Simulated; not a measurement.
Reactions of `[CH3][AlH][SiH2][SbH2]`.

Computed with an electronic-structure code on PBE0-D4/def2-TZVP structures; ΔE is electronic, products minus reactants. CCSD(T)/CBS is the MP2 limit (def2-TZVPP, def2-QZVPP) plus CCSD(T) − MP2 in def2-TZVPP, frozen cores. This one scheme is used for every species. DFT in def2-TZVPP. def2 core potentials past Kr. For Sb, Se, Sn, Te outer-core shells are correlated without core-valence functions, which leaves a few kJ/mol of doubt a bond. Scalar relativity is left out up to krypton. One conformer a species, not always the lowest.

```csv
reaction,B2PLYP (kJ/mol),CCSD/CBS(def2) (kJ/mol),CCSD(T)/CBS(def2) (kJ/mol)
`[CH3][AlH][SiH2][SbH2]` + `CC` → `CC[SiH2][SbH2]` + `[CH3][AlH2]`,36,36,41
`[CH3][AlH][SiH2][SbH2]` + `CC[NH][SnH3]` → `CC[NH][SbH2]` + `[CH3][AlH][SiH2][SnH3]`,20,24,29
`[CH3][AlH][SiH2][SbH2]` + `[SiH3][TeH]` → `[CH3][AlH][Te][SiH3]` + `[SiH3][SbH2]`,-111,-110,-105
`[CH3][AlH][SiH2][SbH2]` + HCl → `[Cl][SbH2]` + `[CH3][AlH][SiH3]`,-12,-5,4
`[CH3][AlH][SiH2][SbH2]` + `OC[SiH2][SeH]` → `OC[SiH2][SbH2]` + `[CH3][AlH][SiH2][SeH]`,15,18,21
`[CH3][AlH][SiH2][SbH2]` + `COCCCl` → `ClC[SiH2][SbH2]` + `CO[CH2][AlH][CH3]`,27,31,35
`[CH3][AlH][SiH2][SbH2]` + `CCCC` → `CC[CH2][SbH2]` + `[CH3][AlH][SiH2]C`,46,49,53
`[CH3][AlH][SiH2][SbH2]` + `BOCO` → `B[O][AlH][CH3]` + `OC[SiH2][SbH2]`,-156,-154,-147
`[CH3][AlH][SiH2][SbH2]` + `[BH2][AlH2]` → `[BH2][AlH][AlH][CH3]` + `[SiH3][SbH2]`,14,18,24
`[CH3][AlH][SiH2][SbH2]` + CH₃OH → `CO[SiH2][AlH][CH3]` + `[SbH3]`,-25,-17,-9
```

Largest T1 diagnostic: 0.014, for `[SbH3]`.

Wall times of runs on species here (2 to 14 atoms): PBE0-D4/def2-TZVPP single point (29 runs), 0.2 to 5.5 s each on 2 to 4 threads; CCSD(T)/def2-TZVPP single point (29 runs), 0.25 s to 17 min each on 2 to 4 threads, plus one NVIDIA H100 GPU for one of the runs. They ran on various Arm Neoverse and Intel Xeon processors (where recorded). Some hosts and some GPUs were shared with other jobs. The program was a development build.
